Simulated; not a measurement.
At+, configuration [Xe] 4f13 5d10 6s2 6p5 (not the ground configuration).

All-electron calculation, scalar-relativistic Kohn-Sham, PBE, spin-polarised, spherical densities, finite nucleus; open shells are filled with parallel spins first (spin-orbit coupling, left out, can overturn this in heavy ions); Fermi nuclear charge, rms radius 5.5391 fm. Program: a radial shooting solver on a logarithmic mesh with Libxc functionals.

Energy parts (hartree):
total: -22852.2496
kinetic: 26090.6475
electron-nucleus: -57164.7674
Hartree: 8631.2867
exchange-correlation: -409.4164

Orbitals (lengths in bohr, moments of r in powers of bohr):
| orbital | occ. | eigenvalue (hartree) | <1/r> |
|---|---|---|---|
| 1s up | 1 | -3523.871 | 107.2 |
| 1s down | 1 | -3523.870 | 107.2 |
| 2s up | 1 | -639.9434 | 25.21 |
| 2s down | 1 | -639.9417 | 25.21 |
| 2p up | 3 | -544.6908 | 21.86 |
| 2p down | 3 | -544.6890 | 21.86 |
| 3s up | 1 | -157.1921 | 9.336 |
| 3s down | 1 | -157.1567 | 9.338 |
| 3p up | 3 | -130.1532 | 8.372 |
| 3p down | 3 | -130.1165 | 8.374 |
| 3d up | 5 | -103.7663 | 7.832 |
| 3d down | 5 | -103.7380 | 7.833 |
| 4s up | 1 | -37.91899 | 4.052 |
| 4s down | 1 | -37.86319 | 4.051 |
| 4p up | 3 | -29.02575 | 3.627 |
| 4p down | 3 | -28.97276 | 3.626 |
| 4d up | 5 | -19.11903 | 3.275 |
| 4d down | 5 | -19.06732 | 3.273 |
| 4f up | 7 | -8.31078 | 2.915 |
| 4f down | 6 | -8.25593 | 2.913 |
| 5s up | 1 | -7.60311 | 1.768 |
| 5s down | 1 | -7.58455 | 1.766 |
| 5p up | 3 | -4.98258 | 1.529 |
| 5p down | 3 | -4.96915 | 1.527 |
| 5d up | 5 | -2.04901 | 1.215 |
| 5d down | 5 | -2.03816 | 1.215 |
| 6s up | 1 | -1.12472 | 0.6961 |
| 6s down | 1 | -1.10105 | 0.6983 |
| 6p up | 3 | -0.59526 | 0.5393 |
| 6p down | 2 | -0.57001 | 0.5375 |

The highest occupied level is 6p down at -15.511 eV. Summed over all electrons, <r^2> = 65.63 bohr^2, which gives a Langevin (diamagnetic) susceptibility term of -52 x 10^-6 cm^3/mol. The electron density at the nucleus is 3.807e+06 e/bohr^3 (large components only). The density falls to 0.001 e/bohr^3 at r = 4.28 bohr. Spin moment in Bohr magnetons: 2. The spin density at the nucleus is -4.75 e/bohr^3 (1s -0.54, 2s -1.50, 3s -16.37, 4s 8.35, 5s 10.78, 6s -5.46).

Cost: the run behind this needed 0.4 s of wall time on one thread (processor not recorded).
